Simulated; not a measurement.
Exchange energies: the exact (Fock) value of the Kohn-Sham orbitals and density-functional approximations, as 100 (|E| - |E exact|)/|E exact|, negative where the magnitude is too small. Species: Ca+ [Ar] 4s1; No [Rn] 5f14 7s2. All-electron calculation, non-relativistic Kohn-Sham, r2SCAN, spin-polarised, spherical densities, point nucleus; meta-GGA in the generalised Kohn-Sham scheme. Program: a radial shooting solver on a logarithmic mesh with Libxc functionals. Every spin shell is full or empty, so the densities are truly spherical. Functionals are evaluated on that one density, not self-consistently.

functional            Ca+        No
exact (hartree)  -35.0988  -511.803
LDA                 -7.42     -3.37
B88                 -0.03     +0.08
PBE                 -0.54     -0.30
PBEsol              -3.30     -1.59
revPBE              -0.20     -0.23
PW91                -0.12     +0.07
WC                  -1.47     -0.53
SOGGA               -3.34     -1.60
revTPSS             -0.57     -0.85
r2SCAN              -0.01     -0.21
Tao-Mo              -0.25     -0.79

Time and hardware: of two timed runs behind this, the shorter needed 0.16 s of wall time and the longer 0.38 s, on one thread (processor not recorded).
